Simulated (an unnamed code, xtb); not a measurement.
One start, two levels: Si(OH)4, start shape: seesaw.

```xyz
9

Si     0.3594    -0.2189     0.0469
O      0.8849     0.8951     1.2195
H      1.0580     0.5168     2.0957
O     -0.1661    -1.3329    -1.1256
H     -0.3392    -0.9547    -2.0019
O      0.2696     1.0322    -1.1015
H      0.5197     1.9096    -0.7721
O     -0.9942    -0.5907     1.0068
H     -1.5921    -1.2563     0.6321
```
Charge 0, spin multiplicity 1.

With GFN2-xTB as run in xtb 6.7.1 the first stationary point (minimum) lies 48.5 kcal/mol below the start; the intended bonds are there, in a shape that is tetrahedral; point group S4.

Task: What does PBE0/def2-TZVP, restricted in the unnamed code give from the same start?

Result: The same connectivity: the first stationary point (minimum) lies 63.1 kcal/mol below the start; the intended bonds are there, in a shape that is tetrahedral; point group S4.
Distances (Å): Si1–O2 1.631, Si1–O4 1.631, Si1–O6 1.631, Si1–O8 1.631, O2–H3 0.958, O4–H5 0.958, O6–H7 0.958, O8–H9 0.958; angles (°): O2–Si1–O4 115.9, O2–Si1–O6 106.4, O2–Si1–O8 106.4, O4–Si1–O6 106.4, O4–Si1–O8 106.4, O6–Si1–O8 115.9, Si1–O2–H3 116.6, Si1–O4–H5 116.6, Si1–O6–H7 116.6, Si1–O8–H9 116.6.  Bonds are judged by distance (1.2 times the sum of covalent radii, 1.32 for bridging hydrogen, 1.5 where pieces are held stiffly; atoms across a flat four-ring of two O, N, S or halogen bridges, and doubly bridged s-block atoms, are not joined).
